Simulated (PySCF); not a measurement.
## Computed vibrations of Dy(HCOO)3

Dy(HCOO)3 (singlet in the valence; each metal's 4f electrons, 9 of them, lie in its core potential, out of spins and levels). PySCF 2.14.0, RKS PBE0, Dy lcecp-1-SVP with ECP55, O def2-SVP, C def2-SVP, H def2-SVP; non-relativistic Hamiltonian with scalar-relativistic core potentials where named; density fitting; no spin-orbit coupling. Central differences of gradients.

```xyz
13

Dy    0.0000    0.0000    0.0000
O     2.0529    0.0000    1.0981
O     2.0529    0.0000   -1.0981
C     2.6715    0.0000    0.0000
H     3.7815    0.0000    0.0000
O    -1.0264    1.7778    1.0981
O    -1.0264    1.7778   -1.0981
C    -1.3358    2.3136    0.0000
H    -1.8907    3.2748    0.0000
O    -1.0264   -1.7779    1.0981
O    -1.0264   -1.7779   -1.0981
C    -1.3358   -2.3136    0.0000
H    -1.8907   -3.2749    0.0000
```

Run from Python with OMP_NUM_THREADS=4. Where DIIS fails, smearing, a level shift and second-order steps follow.
It took 77 s on 4 threads of AMD EPYC 9R45 96-Core Processor (Zen 5), with other jobs on the host.

(1) What are the harmonic wavenumbers and infrared intensities?

(2) Is this a minimum?

An lcecp potential fixes the number of 4f electrons, so in runs with it no electron can move into or out of that shell.

Results:

(1) Modes are labelled in D3h; negative numbers are unstable modes, those under 60 cm⁻¹ near the noise; a finer grid moves soft modes by up to 10 cm⁻¹.
| cm⁻¹ | km/mol | symmetry |
| --- | --- | --- |
| -65 | – | a1'' |
| 19 | 0.0 | e'' |
| 19 | 0.0 | e'' |
| 57 | 4.7 | a2'' |
| 73 | 0.2 | e' |
| 73 | 0.2 | e' |
| 218 | 0.0 | a2' |
| 249 | 13.8 | e' |
| 249 | 13.8 | e' |
| 263 | 11.3 | a2'' |
| 276 | 0.0 | e'' |
| 276 | 0.0 | e'' |
| 302 | 0.0 | a1' |
| 330 | 135.0 | e' |
| 330 | 135.0 | e' |
| 832 | 121.1 | e' |
| 832 | 121.1 | e' |
| 848 | 0.0 | a1' |
| 1086 | 0.0 | a2' |
| 1087 | 0.2 | e' |
| 1087 | 0.2 | e' |
| 1347 | 0.0 | e'' |
| 1347 | 0.0 | e'' |
| 1348 | 146.5 | a2'' |
| 1439 | 242.4 | e' |
| 1439 | 242.4 | e' |
| 1446 | 0.0 | a1' |
| 1653 | 0.0 | e'' |
| 1653 | 0.0 | e'' |
| 1680 | 1051.9 | a2'' |
| 3078 | 105.3 | e' |
| 3078 | 105.3 | e' |
| 3079 | 0.0 | a1' |

(2) No: 1 unstable; the lowest moves the atoms so:
```
Dy   0.00  0.00  0.00
O    0.00  0.41  0.00
O    0.00 -0.41  0.00
C    0.00  0.00  0.00
H    0.00  0.00  0.00
O   -0.35 -0.20  0.00
O    0.35  0.20  0.00
C    0.00  0.00  0.00
H    0.00  0.00  0.00
O    0.35 -0.20  0.00
O   -0.35  0.20  0.00
C    0.00  0.00  0.00
H    0.00  0.00  0.00
```
